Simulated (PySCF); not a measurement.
# Correlation energy of Ce⁵⁰⁺ (cerium, charge +50)

[He] 2s2 2p4, high-spin 3P determinant. All numbers are calculated (PySCF 2.14, scalar relativity by spin-free X2C-1e, in an even-tempered Gaussian basis (17 s from 25 bohr⁻², ratio 2.5; 11 p from 32 bohr⁻², ratio 2.5; 5 d from 130 bohr⁻², ratio 2.7; 4 f from 200 bohr⁻², ratio 2.7)). Frozen: nothing; 8 electrons correlated; the 13 highest virtual orbitals of each spin left out.

```json
{"level": "CCSD", "correlation energy (mhartree)": "-295.03"}
{"level": "(T)", "correlation energy (mhartree)": "-0.04"}
{"level": "CCSD(T)", "correlation energy (mhartree)": "-295.07"}
```

Diagnostics: T1 = 4.0e-05, D1 = 0.0001, largest double amplitude 0.004.

Is a single reference adequate?

Yes, within this model without spin-orbit coupling: T1 lies below 0.03 and no double amplitude reaches 0.07.

At this charge the one-electron X2C treatment keeps the bare 1/r₁₂, with no two-electron picture change or Breit term. That inflates the 1s pair energies well beyond their four-component values; and a scalar Hamiltonian misses the large spin-orbit splitting of the p shells, which matters for ns² → np² pairs.

Spin-orbit coupling is strong in this species, so the high-spin LS determinant is a model state.
